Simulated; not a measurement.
Ionisation ladder of hassium, from Hs I to Hs XII. Each ion is in the ground configuration listed by NIST, and IE = E(next ion) - E(this ion). Method: Dirac Kohn-Sham, PBEsol, spin-unpolarised, spherical densities, finite nucleus; open shells fill j = l - 1/2 first; Fermi nuclear charge, rms radius 5.97 fm (estimated from 0.836 A^(1/3) + 0.57 fm); computed with a radial shooting solver on a logarithmic mesh with Libxc functionals.

| species | configuration | E (hartree) | IE, Delta-SCF (eV) | IE, NIST (eV) | kind | error (eV) |
|---|---|---|---|---|---|---|
| Hs I | [Rn] 5f14 6d6 7s2 | -42851.6173 | 8.445 | 7.6 | semi-emp. | +0.845 |
| Hs II | [Rn] 5f14 6d5 7s2 | -42851.3069 | 19.478 | 18.2 | semi-emp. | +1.278 |
| Hs III | [Rn] 5f14 6d5 7s1 | -42850.5912 | 27.046 | 29.3 | semi-emp. | -2.254 |
| Hs IV | [Rn] 5f14 6d4 7s1 | -42849.5972 | 37.531 | 37.7 | semi-emp. | -0.169 |
| Hs V | [Rn] 5f14 6d4 | -42848.2180 | 51.482 | 51.2 | semi-emp. | +0.282 |
| Hs VI | [Rn] 5f14 6d3 | -42846.3260 | 64.480 | 64.0 | semi-emp. | +0.480 |
| Hs VII | [Rn] 5f14 6d2 | -42843.9565 | 78.076 | 78.1 | semi-emp. | -0.024 |
| Hs VIII | [Rn] 5f14 6d1 | -42841.0872 | 92.200 | 91.7 | semi-emp. | +0.500 |
| Hs IX | [Rn] 5f14 | -42837.6989 | 156.96 | 160 | theory | -2.9 |
| Hs X | [Rn] 5f13 | -42831.9309 | 181.47 | 174 | theory | +7.6 |
| Hs XI | [Rn] 5f12 | -42825.2619 | 206.80 | 206 | theory | +0.7 |
| Hs XII | [Rn] 5f11 | -42817.6622 | 232.90 | 227 | theory | +5.9 |

Reference values: NIST Atomic Spectra Database (exp. = measured, semi-emp. = semi-empirical, theory = theoretical value adopted there). The ionisation energy per charge of the ion left behind rises most, in proportion, at Hs IX ([Rn] 5f14), from 11.525 to 17.440 eV. Against the entries that are not theoretical the mean signed error is +1.5 % and the largest +11.1 %. Spin polarisation and multiplet splitting are left out, so open shells lie too high by an amount that depends on their filling.

Beside tabulated values, note that spin-unpolarised runs miss the spin-polarisation part of the exchange energy of open shells.

Cost: 13 timed runs behind this needed 0.23 to 4.9 s of wall time each (median 0.27 s), on one thread (processor not recorded).
